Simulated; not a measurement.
Values are calculated unless marked as measured or tabulated.
Species: Th42+. Configuration: [Kr] 4d10 4f2.

Level of theory: scalar-relativistic Kohn-Sham, BLYP, spin-polarised, spherical densities, finite nucleus; open shells are filled with parallel spins first (spin-orbit coupling, left out, can overturn this in heavy ions); Fermi nuclear charge, rms radius 5.7848 fm (a radial shooting solver on a logarithmic mesh with Libxc functionals).

Energy parts (hartree):
| part | energy |
|---|---|
| total | -25359.4366 |
| kinetic | 29696.9641 |
| electron-nucleus | -60711.7015 |
| Hartree | 6036.7038 |
| exchange-correlation | -381.4030 |

Orbitals (lengths in bohr, moments of r in powers of bohr; r(max) is where P^2 peaks; r(90%) holds 90 % of the orbital's charge):
\begin{tabular}{lrrrrr}
orbital & occ. & eigenvalue (hartree) & r(90%) & r(max) & <r^4> \\ \hline
1s up & 1 & -4105.144 & 0.0261 & 0.008453 & 2.202e-07 \\
1s down & 1 & -4105.144 & 0.0261 & 0.008453 & 2.202e-07 \\
2s up & 1 & -814.8395 & 0.0924 & 0.04996 & 0.00003047 \\
2s down & 1 & -814.8347 & 0.0924 & 0.04996 & 0.00003047 \\
2p up & 3 & -693.0907 & 0.0897 & 0.04243 & 0.00002713 \\
2p down & 3 & -693.0864 & 0.0897 & 0.04243 & 0.00002713 \\
3s up & 1 & -252.7725 & 0.223 & 0.1410 & 0.001050 \\
3s down & 1 & -252.6443 & 0.223 & 0.1409 & 0.001049 \\
3p up & 3 & -218.6456 & 0.232 & 0.1430 & 0.001219 \\
3p down & 3 & -218.5114 & 0.232 & 0.1430 & 0.001217 \\
3d up & 5 & -188.2562 & 0.218 & 0.1168 & 0.0009274 \\
3d down & 5 & -188.1530 & 0.218 & 0.1167 & 0.0009253 \\
4s up & 1 & -106.2454 & 0.447 & 0.3058 & 0.01740 \\
4s down & 1 & -106.0698 & 0.447 & 0.3058 & 0.01743 \\
4p up & 3 & -94.21882 & 0.475 & 0.3220 & 0.02198 \\
4p down & 3 & -94.05618 & 0.475 & 0.3221 & 0.02203 \\
4d up & 5 & -82.32776 & 0.487 & 0.3191 & 0.02383 \\
4d down & 5 & -82.16446 & 0.487 & 0.3192 & 0.02391 \\
4f up & 2 & -70.82609 & 0.464 & 0.2660 & 0.01906 \\
4f down & 0 & -70.63009 & 0.465 & 0.2663 & 0.01917 \\
5s up & 0 & -57.55669 & 0.783 & 0.5694 & 0.1686 \\
5s down & 0 & -57.47251 & 0.784 & 0.5699 & 0.1694 \\
5p up & 0 & -52.49599 & 0.833 & 0.6053 & 0.2151 \\
5p down & 0 & -52.42209 & 0.835 & 0.6059 & 0.2162 \\
\end{tabular}

The highest occupied level is 4f up at -1927.3 eV. Spin moment in Bohr magnetons: 2. For comparison, the ionisation energy in NIST's Atomic Spectra Database is 1980 eV (theoretical). In exact Kohn-Sham theory the highest level is minus the ionisation energy, but local and semilocal functionals leave it too shallow, through self-interaction and a potential that decays too fast; potentials with the right tail come closer. Summed over all electrons, <r^2> = 2.947 bohr^2, which gives a Langevin (diamagnetic) susceptibility term of -2.33 x 10^-6 cm^3/mol. The spin density at the nucleus is -33.74 e/bohr^3 (1s 0.09, 2s -8.44, 3s -78.89, 4s 53.51).

Run time: the calculation behind this took 0.23 s (wall time) on one thread (processor not recorded).
